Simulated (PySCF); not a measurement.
Cost against size for one kind of job: PySCF 2.14.0, PBE0-D3(BJ)/def2-SVP geometry optimisation, gas phase; work: geometry optimisation from a GFN2-xTB start shaken at random. Hardware: one thread of an Arm Neoverse V1 (shared host). Times come from a shared host and carry two figures at best. Peak memory is the resident size of the whole Python process, interpreter and libraries included.

| species (SMILES) | atoms | electrons | basis functions | SCF cycles | gradient evaluations | wall time | peak memory |
| --- | --- | --- | --- | --- | --- | --- | --- |
| C=C(C)O[SiH3] | 13 | 48 | 114 | 58 | 9 | 38 s | 0.47 GiB |
| C[SiH2]C(C)=O | 13 | 48 | 114 | 41 | 6 | 25 s | 0.46 GiB |
| CO[SiH]1CC1 | 13 | 48 | 114 | 39 | 6 | ? | ? |
| C/C=C/O[SiH3] | 13 | 48 | 114 | 73 | 11 | 48 s | 0.47 GiB |
| BC1=CC/1=C/C | 13 | 42 | 119 | 87 | 13 | ? | ? |
| F[SiH2]SCC(F)F | 12 | 74 | 131 | 48 | 7 | 49 s | 0.55 GiB |
| F[SiH2][SiH2][Se][SiH3] | 12 | 92 | 135 | 89 | 14 | 2.3 min | 0.59 GiB |
| [PH2][GeH2][S][GeH3] | 11 | 102 | 135 | 66 | 11 | 1.8 min | 0.57 GiB |

Q: Estimate the withheld figures.

A: `CO[SiH]1CC1`: 27 s, 0.47 GiB; `BC1=CC/1=C/C`: 64 s, 0.51 GiB.

Q: Which species took longest, and how many times the shortest run?

A: `F[SiH2][SiH2][Se][SiH3]`, at 2.3 min: about 5.5 times the shortest (25 s).
